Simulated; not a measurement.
Reactions of C5H14InN, SMILES `C[CH2][In]([NH2])[CH](C)C`.

Computed with an electronic-structure code on PBE0-D4/def2-TZVP structures; ΔE is electronic, products minus reactants. CCSD(T)/CBS is the MP2 limit (def2-TZVPP, def2-QZVPP) plus CCSD(T) − MP2 in def2-TZVPP, frozen cores. This one scheme is used for every species, atoms too. Functionals use def2-TZVPP. Open shells (•) are unrestricted, without spin–orbit coupling. Spin–orbit coupling would lower the free atoms: a little for C; strongly for In. def2 core potentials past Kr. Bonds to Ga, In are less sure, by a few kJ/mol each and by 10 to 20 or more in all where they break to atoms, as the def2 sets lack core-valence functions. Scalar relativity is left out up to krypton. Each species was taken in one conformer, which may not be the lowest.

```tsv
reaction	HF/CBS(def2) (kcal/mol)	r2SCAN-D4 (kcal/mol)	ωB97M-V (kcal/mol)	CCSD(T)/CBS(def2) (kcal/mol)
`C[CH2][In]([NH2])[CH](C)C` + H₂ → `C[CH2][InH][CH](C)C` + NH₃	-4.7	1.1	-0.1	2.4
`C[CH2][In]([NH2])[CH](C)C` + `BO` → `BOC(C)C` + `C[CH2][InH][NH2]`	-1.1	3.3	3.5	6.7
`C[CH2][In]([NH2])[CH](C)C` + NH₃ → `C[CH](C)[In]([NH2])[NH2]` + `CC`	-13.0	-9.6	-9.2	-9.3
`C[CH2][In]([NH2])[CH](C)C` + HCl → `C[CH2][In]([NH2])[Cl]` + `CCC`	-51.1	-43.2	-42.0	-40.4
`C[CH2][In]([NH2])[CH](C)C` → 5 C• + 14 H• + In• + N•	1355.8	1838.6	1843.5	1843.6
`C[CH2][In]([NH2])[CH](C)C` + `[OH][GaH][F]` → `CC(C)[O][GaH][F]` + `C[CH2][InH][NH2]`	1.2	3.9	4.0	7.4
`C[CH2][In]([NH2])[CH](C)C` → `C[CH]C`• + `C[CH2][In][NH2]`•	28.0	47.8	56.8	60.3
`C[CH2][In]([NH2])[CH](C)C` + HCl → `C[CH2][In]([Cl])[CH](C)C` + NH₃	-35.5	-33.1	-31.7	-30.9
`C[CH2][In]([NH2])[CH](C)C` + H₂S → `C[CH2][In]([NH2])[SH]` + `CCC`	-38.7	-33.8	-32.6	-31.5
`C[CH2][In]([NH2])[CH](C)C` + H₂ → `C[CH2][InH][NH2]` + `CCC`	-24.2	-14.7	-15.4	-12.3
```

Largest T1 diagnostic: 0.017, for `C[CH2][In][NH2]`•.

Wall-clock times of runs on species here (2 to 21 atoms): PBE0-D4/def2-TZVPP single point (19 runs), 0.05 to 23 s each on 2 to 4 threads, plus one NVIDIA H100 GPU for 7 of the runs; PBE0-D4/def2-TZVP vibrational analysis (11 runs), 0.15 s to 2.8 min each on 2 to 4 threads. They ran on AMD EPYC 7R13 or Intel Xeon Platinum 8581C (where recorded). Some hosts and some GPUs were shared with other jobs. The program was a development build.
